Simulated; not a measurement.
The same redistribution along the group V, Nb, Ta.

Isolated molecules relaxed with PBE0-D4/def2-TZVP; ΔE leaves out vibrations. CBS: MP2 limit from def2 TZ/QZ plus the TZ coupled-cluster correction, frozen cores. DFT in def2-TZVPP. B3LYP here is the variant with VWN-RPA as its local correlation; programs differ in this. Elements past krypton have def2 core potentials. For Nb, Ta, V outer-core shells are correlated without core-valence functions, which leaves a few kJ/mol of doubt a bond. Scalar relativity is left out up to krypton. Each species was taken in one conformer, which may not be the lowest.

```json
{"reaction": "`[NH]=[V]([NH2])([OH])[F]` + `CO[SiH](C)N` → `[NH]=[V]([NH2])([NH2])[OH]` + `CO[SiH](C)F`", "B3LYP-D4 (eV)": "-0.05", "MP2/CBS(def2) (eV)": "-0.23", "CCSD(T)/CBS(def2) (eV)": "-0.17"}
{"reaction": "`[NH]=[Nb]([NH2])([OH])[F]` + `CO[SiH](C)N` → `[NH]=[Nb]([NH2])([NH2])[OH]` + `CO[SiH](C)F`", "B3LYP-D4 (eV)": "0.03", "MP2/CBS(def2) (eV)": "-0.07", "CCSD(T)/CBS(def2) (eV)": "-0.06"}
{"reaction": "`[NH]=[Ta]([NH2])([OH])[F]` + `CO[SiH](C)N` → `[NH]=[Ta]([NH2])([NH2])[OH]` + `CO[SiH](C)F`", "B3LYP-D4 (eV)": "0.02", "MP2/CBS(def2) (eV)": "-0.09", "CCSD(T)/CBS(def2) (eV)": "-0.07"}
```

Largest T1 diagnostic: 0.030, for `[NH]=[V]([NH2])([NH2])[OH]`, so its coupled-cluster energy is less sure.

Wall times of runs on species here: CCSD(T)/def2-TZVPP single point (8 runs), 3.7 s to 11 min each. They ran on 2 to 4 threads of various AMD EPYC, Arm Neoverse and Intel Xeon processors (where recorded), plus one NVIDIA H100 GPU for one of the runs. Some shared hosts and GPUs; development build.
